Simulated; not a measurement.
A set of 12 reactions (silylene extrusion), with CCSD(T)/CBS values in kJ/mol:

```tsv
reaction	ΔE
`[SiH3][CH2][AlH][SiH3]` → `[CH3][AlH][SiH3]` + `[SiH2]`	244.3
`O[SiH](O)[SiH](F)F` → `O[SiH](O)F` + `F[SiH]`	160.6
`CCS[SiH2]Cl` → `CCS` + `[SiH]Cl`	260.4
`CN([SiH2]Cl)[SiH2]Cl` → `CN[SiH2]Cl` + `[SiH]Cl`	263.9
`O[Si]([SiH3])(Cl)Br` → `O[Si]Cl` + `[SiH3]Br`	144.1
`BS[SiH](C)Cl` → `BSC` + `[SiH]Cl`	308.4
`NBO[SiH2]F` → `NBO` + `F[SiH]`	318.9
`O[SiH](O)[Si](F)(Cl)Cl` → `Cl[Si]Cl` + `O[SiH](O)F`	105.6
`CC[SiH2]N` → NH₃ + `CC[SiH]`	280.0
`N[SiH2]N[SiH](N)Cl` → `N[SiH2]N` + `N[Si]Cl`	210.0
`CC[SiH2][SiH2]F` → `F[SiH3]` + `CC[SiH]`	227.1
`F[SiH2][CH2][SnH2][F]` → `F[CH2][SnH2][F]` + `[SiH2]`	506.1
```

Computed with an electronic-structure code on PBE0-D4/def2-TZVP structures; ΔE is electronic, products minus reactants. CCSD(T)/CBS adds triple-zeta CCSD(T) − MP2 to the extrapolated MP2 energy (def2 sets, frozen cores). This one scheme is used for every species. DFT in def2-TZVPP. B3LYP here is the variant with VWN-RPA as its local correlation; programs differ in this. def2 core potentials past Kr. For Br, Sn outer-core shells are correlated without core-valence functions, which leaves a few kJ/mol of doubt a bond. Scalar relativity is left out up to krypton. Each species was taken in one conformer, which may not be the lowest.

Problem. Give the mean, mean absolute and largest difference (level minus CCSD(T)/CBS, kJ/mol) for: B3LYP-D4, ωB97M-V, B2PLYP, PBE, r2SCAN, PBE0, HF/def2-TZVPP, MP2/def2-TZVPP, CCSD/def2-TZVPP, CCSD(T)/def2-TZVPP, HF/def2-QZVPP, SCS-MP2/def2-QZVPP, MP2/CBS(def2), CCSD/CBS(def2). (Estimate.)

Solution. Computed: 
```tsv
level	mean	mean absolute	largest
B3LYP-D4	-8.4	8.4	-23.4
ωB97M-V	-9.2	9.2	-14.6
B2PLYP	-10.8	10.8	-16.3
PBE	-16.0	17.4	-34.5
r2SCAN	12.1	12.1	19.6
PBE0	-1.7	7.1	-15.4
HF/def2-TZVPP	-16.4	17.5	-28.3
MP2/def2-TZVPP	12.0	12.0	22.0
CCSD/def2-TZVPP	-9.4	9.4	-16.2
CCSD(T)/def2-TZVPP	-6.5	6.5	-12.3
HF/def2-QZVPP	-16.0	17.3	-25.2
SCS-MP2/def2-QZVPP	4.3	5.2	9.9
MP2/CBS(def2)	18.6	18.6	34.3
CCSD/CBS(def2)	-2.8	2.8	-4.8
```

The largest T1 diagnostic in the set is 0.015, for `F[SiH]` (customary mark 0.02).

CCSD(T)/CBS is a level of theory with its own doubt, and the functionals carry their triple-zeta basis error, so these figures describe this set and don't rank the functionals.

Wall times of runs on species here (3 to 14 atoms): PBE0-D4/def2-TZVPP single point (30 runs), 0.25 to 13 s each on 2 to 4 threads, plus one NVIDIA H100 GPU for 3 of the runs; wB97M-V/def2-TZVPP single point (30 runs), 0.85 to 27 s each on 2 to 4 threads, plus one NVIDIA H100 GPU for 3 of the runs; CCSD(T)/def2-TZVPP single point (30 runs), 0.35 s to 15 min each on 2 to 4 threads, plus one NVIDIA H100 GPU for 7 of the runs; PBE0-D4/def2-TZVP vibrational analysis (21 runs), 0.9 s to 4.7 min each on 2 to 4 threads. They ran on various AMD EPYC, Arm Neoverse and Intel Xeon processors (where recorded). Some hosts and some GPUs were shared with other jobs. The program was a development build.
